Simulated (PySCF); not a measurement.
# Ionisation energy along the 13-electron series

Calculated with PySCF 2.14 and a two-component X2C-1e Hamiltonian (Gaussian nucleus, no Breit or QED terms), each ion in its own even-tempered basis scaled to its charge; GMP2 freezes 1s2 and drops the highest virtual spinors. Values in eV. NIST values: (m) measured, (s) semi-empirical, (t) theoretical.

```
    ion  configuration  GHF (spin-free)  GMP2 (spin-free)  GHF (screened spin-orbit)  GMP2 (screened spin-orbit)             NIST
Np(80+)   [Ne] 3s2 3p1          11117.6           11118.3                    11945.7                     11945.5  11930 ± 150 (t)
Pu(81+)   [Ne] 3s2 3p1          11402.2           11403.0                    12278.4                     12278.2  12260 ± 160 (t)
Am(82+)   [Ne] 3s2 3p1          11691.0           11691.8                    12617.8                     12617.5  12600 ± 170 (t)
```

Between Z = 93 and Z = 95 the GMP2 (screened spin-orbit) value grows as Z to the power 2.57.
